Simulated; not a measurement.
Np I, configuration [Rn] 5f4 6d1 7s2.

Method: Dirac Kohn-Sham, PBE, spin-unpolarised, spherical densities, finite nucleus; open shells are shared between the two j in proportion to 2j + 1; Fermi nuclear charge, rms radius 5.7436 fm; computed with a radial shooting solver on a logarithmic mesh with Libxc functionals.

Energy parts (Ry):
part                        energy
total                  -57719.9977
kinetic                 70994.3342
electron-nucleus      -149231.6691
Hartree                 21493.4573
exchange-correlation     -976.1201

Orbitals (lengths in bohr, moments of r in powers of bohr; r(90%) holds 90 % of the orbital's charge):
orbital,occ.,eigenvalue (Ry),r(90%),<1/r>
1s1/2,2,-8726.876,0.0249,124.8
2s1/2,2,-1636.746,0.0881,31.65
2p1/2,2,-1580.590,0.0762,31.64
2p3/2,4,-1283.759,0.0899,23.08
3s1/2,2,-414.7098,0.214,11.51
3p1/2,2,-388.7666,0.206,11.42
3p3/2,4,-320.1828,0.232,9.158
3d3/2,4,-278.6026,0.207,9.062
3d5/2,6,-264.7656,0.214,8.610
4s1/2,2,-106.4093,0.451,4.934
4p1/2,2,-94.60245,0.453,4.827
4p3/2,4,-76.62481,0.504,4.049
4d3/2,4,-57.69548,0.512,3.870
4d5/2,6,-54.39861,0.527,3.712
4f5/2,6,-29.51217,0.534,3.449
4f7/2,8,-28.64492,0.542,3.389
5s1/2,2,-23.80307,0.923,2.196
5p1/2,2,-19.16945,0.966,2.086
5p3/2,4,-14.85923,1.08,1.797
5d3/2,4,-8.03895,1.23,1.575
5d5/2,6,-7.39698,1.27,1.515
5f5/2,1.71429,-0.34598,2.27,0.9715
5f7/2,2.28571,-0.27513,2.36,0.9422
6s1/2,2,-3.64396,2.05,0.9265
6p1/2,2,-2.29530,2.32,0.8201
6p3/2,4,-1.59159,2.69,0.6966
6d3/2,0.4,-0.19093,4.96,0.4196
6d5/2,0.6,-0.15301,5.38,0.3900
7s1/2,2,-0.31646,5.88,0.3133

The highest occupied level is 6d5/2 at -2.082 eV. For comparison, the ionisation energy in NIST's Atomic Spectra Database is 6.266 eV (measured). In exact Kohn-Sham theory the highest level is minus the ionisation energy, but local and semilocal functionals leave it too shallow, through self-interaction and a potential that decays too fast; potentials with the right tail come closer.

Beside tabulated values, note that spin-unpolarised runs miss the spin-polarisation part of the exchange energy of open shells.

Cost: the run behind this took 0.28 s on one thread (processor not recorded).
